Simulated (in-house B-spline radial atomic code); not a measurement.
**Ionising Bh⁵⁺ with different functionals**

Computed with an all-electron radial atomic-structure program (B-spline basis): scalar-relativistic (spin-free X2C) Hamiltonian, Fermi nucleus of rms radius 5.97332 fm, spin-polarised at highest spin, spherical fractional occupations for the functionals, and exact exchange of hybrids averaged over the configuration. The ionisation energy is the difference of two self-consistent energies, [Rn] 5f14 6d2 → [Rn] 5f14 6d1, without Breit or QED terms; ε is the level of the shell that loses the electron (its least bound occupied spin orbital). There is no spin-orbit coupling in this Hamiltonian.

| method | rung | ΔSCF (eV) | -ε(6d) (eV) |
| --- | --- | --- | --- |
| PBE0 | global hybrid | 61.08 | 56.56 |
| B3LYP | global hybrid | 61.18 | 56.27 |
| TPSSh | global hybrid | 60.93 | 55.45 |
| M06-2X | global hybrid | 61.13 | 58.49 |
| BHandHLYP | global hybrid | ? | ? |
| r2SCAN0 | global hybrid | 61.02 | 56.59 |
| B97-1 | global hybrid | 60.84 | 56.05 |
| HSE06 | range-separated hybrid | 61.05 | 56.11 |
| wB97X | range-separated hybrid | 60.56 | 58.69 |
| CAM-B3LYP | range-separated hybrid | 61.16 | 58.07 |
| LC-wPBE | range-separated hybrid | ? | ? |

(1) What does BHandHLYP give?

(2) What does LC-wPBE give?

(3) Among the functionals, which spreads more, the ΔSCF values or the orbital energies?

(4) How do they compare with the NIST value?

Results:

(1) ΔSCF 60.97 eV, and -ε(6d) = 58.02 eV.

(2) ΔSCF 61.03 eV, and -ε(6d) = 59.48 eV.

(3) The orbital energies: ΔSCF values span about 0.62 eV and the orbital energies 4.02 eV; here energy differences depend much less on the functional than eigenvalues do.

(4) NIST lists 62.1 eV ± 0.5 (semi-empirical, ground level to ground level). Errors run from -1.54 to -0.92 eV. The correlated functionals all miss on the same side by more than they spread, so the cause is common to them (spin-orbit coupling, Breit-QED terms, multiplet and fine-structure energies, or a listed next ion that isn't the cheapest removal here) and closeness doesn't rank the functionals.

Timing: 11 timed runs behind this took 0.83 to 6.1 s of wall time each (median 1.1 s), on one thread (processor not recorded).
